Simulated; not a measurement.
Neutral copper, configuration [Ar] 3d10 4s1.

All-electron calculation, non-relativistic Kohn-Sham, PBE, spin-polarised, spherical densities, point nucleus; open shells are filled with parallel spins first. Program: a radial shooting solver on a logarithmic mesh with Libxc functionals.

Energy parts (eV):
part                       energy
total                  -44634.804
kinetic                 44602.364
electron-nucleus      -106850.388
Hartree                 19434.497
exchange-correlation    -1821.277

Orbitals (lengths in bohr, moments of r in powers of bohr; <r^-3> diverges for s and p1/2):
orbital  occ.  eigenvalue (eV)  <r^-3>       <r^4>
1s up       1        -8746.421       -  0.00003584
1s down     1        -8746.394       -  0.00003584
2s up       1        -1039.774       -    0.007807
2s down     1        -1039.813       -    0.007808
2p up       3        -911.5432   673.9    0.005639
2p down     3        -911.5657   673.9    0.005640
3s up       1        -110.8637       -      0.5989
3s down     1        -110.9061       -      0.5965
3p up       3         -71.0269   84.72      0.8171
3p down     3         -71.0529   84.85      0.8098
3d up       5          -5.2265   7.472       9.963
3d down     5          -5.0725   7.645       8.298
4s up       1          -4.8280       -       197.8
4s down     0          -3.8862       -       211.3

The highest occupied level is 4s up at -4.828 eV. The density falls to 0.001 e/bohr^3 at r = 4.10 bohr. The electron density at the nucleus is 1.664e+04 e/bohr^3. Spin moment in Bohr magnetons: 1.

The run behind this took 0.19 s on one thread (processor not recorded).
